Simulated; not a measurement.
Program: an electronic-structure code. Geometries: PBE0-D4/def2-TZVP. ΔE: electronic, gas phase. CCSD(T)/CBS adds triple-zeta CCSD(T) − MP2 to the extrapolated MP2 energy (def2 sets, frozen cores). DFT in def2-TZVPP. One conformer a species, not always the lowest.

Consider the redistribution: `O[SiH2][Si](O)(Cl)Cl` + `CB(Cl)O[SiH3]` → `O[Si](Cl)(Cl)O[SiH3]` + `CB(Cl)[SiH2]O`.

`O[SiH2][Si](O)(Cl)Cl`:

Z-matrix (Å, degrees):
```
Si
Si 1 2.341
O 1 1.647 2 110.5
H 1 1.481 2 109.9 3 -117.7
H 1 1.489 2 107.2 3 122.9
Cl 2 2.055 1 112.8 3 70.0
O 2 1.633 1 106.9 3 -50.2
Cl 2 2.056 1 111.0 3 -170.7
H 3 0.959 1 117.4 2 52.6
H 7 0.960 2 119.4 1 176.5
```

`CB(Cl)O[SiH3]`:

Z-matrix (Å, degrees):
```
C
B 1 1.557
H 1 1.094 2 110.4
H 1 1.094 2 110.3 3 116.7
H 1 1.091 2 112.1 3 -121.7
Cl 2 1.791 1 119.0 3 -58.1
O 2 1.343 1 122.9 3 122.0
Si 7 1.665 2 132.3 1 179.9
H 8 1.481 7 105.6 2 -179.9
H 8 1.482 7 110.1 2 61.1
H 8 1.482 7 110.1 2 -61.0
```

`O[Si](Cl)(Cl)O[SiH3]`:

Z-matrix (Å, degrees):
```
Si
Cl 1 2.039
Cl 1 2.039 2 107.2
O 1 1.616 2 111.0 3 121.4
O 1 1.597 2 110.4 3 -120.2
H 4 0.958 1 118.4 2 -59.1
Si 5 1.645 1 148.9 2 60.9
H 7 1.483 5 109.4 1 -62.6
H 7 1.481 5 107.4 1 177.7
H 7 1.483 5 109.5 1 57.9
```

`CB(Cl)[SiH2]O`:

```xyz
11

C    -1.421    0.490   -0.823
B    -0.113    0.887   -0.088
Cl    0.378    2.578   -0.047
Si    1.172   -0.383    0.823
O     0.665   -1.961    0.844
H    -1.127    0.131   -1.821
H    -1.925   -0.354   -0.344
H    -2.124    1.312   -0.971
H     1.318    0.002    2.251
H     2.507   -0.263    0.162
H     0.670   -2.439    0.014
```

```csv
level,ΔE (kcal/mol)
ωB97X-V,7.6
HF/def2-TZVPP,4.9
HF/def2-QZVPP,4.5
MP2/def2-QZVPP,6.5
```

What does CCSD(T)/CBS give? (Estimate.)

Computed: +6.6 kcal/mol. The listed levels differ from it by 1.0, -1.7, -2.1, -0.1 kcal/mol.

Largest T1 diagnostic among the species: 0.012.

In def2-TZVPP, CCSD(T) changes the Hartree–Fock value by +1.8 kcal/mol (the triples alone add +0.6 kcal/mol) and MP2 changes it by +1.8 kcal/mol. From PBE to PBE0 (25 % exact exchange), in def2-TZVPP and without D4, ΔE moves by −1.6 kcal/mol.

CCSD(T)/CBS has its own doubt, a few kJ/mol and more with outer-core shells, so smaller differences from it don't rank the levels.

Wall times of runs on species here (10 to 11 atoms): PBE0-D4/def2-TZVPP single point (4 runs), 2.3 to 4.9 s each on 2 to 4 threads, plus one NVIDIA H100 GPU for 2 of the runs; MP2/def2-QZVPP single point (4 runs), 3 to 31 s each on 2 to 4 threads, plus one NVIDIA H100 GPU for 2 of the runs; PBE0-D4/def2-TZVP relaxation (4 runs), 40 to 68 s each on 2 to 4 threads, plus one NVIDIA H100 GPU for 2 of the runs; PBE0-D4/def2-TZVP vibrational analysis, 2.5 min on 4 threads. They ran on AMD EPYC 7R13 or Arm Neoverse V2 (where recorded). Some hosts and some GPUs were shared with other jobs. The program was a development build.
